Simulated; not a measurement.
Cr, 24 electrons, occupied as [Ar] 3d5 4s1.

Method: scalar-relativistic Kohn-Sham, r2SCAN, spin-unpolarised, spherical densities, finite nucleus; meta-GGA in the generalised Kohn-Sham scheme; Fermi nuclear charge, rms radius 3.6452 fm; computed with a radial shooting solver on a logarithmic mesh with Libxc functionals.

Energy parts (hartree):
| part | energy |
|---|---|
| total | -1050.68766 |
| kinetic | 1061.33966 |
| electron-nucleus | -2507.13933 |
| Hartree | 443.87488 |
| exchange-correlation | -48.76288 |

Orbitals (lengths in bohr, moments of r in powers of bohr):
| orbital | occ. | eigenvalue (hartree) | <r> | <r^2> | <1/r> |
|---|---|---|---|---|---|
| 1s | 2 | -216.9442 | 0.06356 | 0.005435 | 23.88 |
| 2s | 2 | -24.82665 | 0.2924 | 0.1010 | 5.070 |
| 2p | 6 | -20.81604 | 0.2596 | 0.08298 | 4.955 |
| 3s | 2 | -2.82137 | 0.9021 | 0.9396 | 1.561 |
| 3p | 6 | -1.72814 | 0.9665 | 1.103 | 1.420 |
| 3d | 5 | -0.10332 | 1.512 | 3.308 | 0.9652 |
| 4s | 1 | -0.14571 | 3.465 | 13.97 | 0.3722 |

The highest occupied level is 3d at -2.812 eV. Summed over all electrons, <r^2> = 39.71 bohr^2, which gives a Langevin (diamagnetic) susceptibility term of -31.5 x 10^-6 cm^3/mol. The density falls to 0.001 e/bohr^3 at r = 4.51 bohr.

The run behind this took 0.16 s of wall time on one thread (processor not recorded).
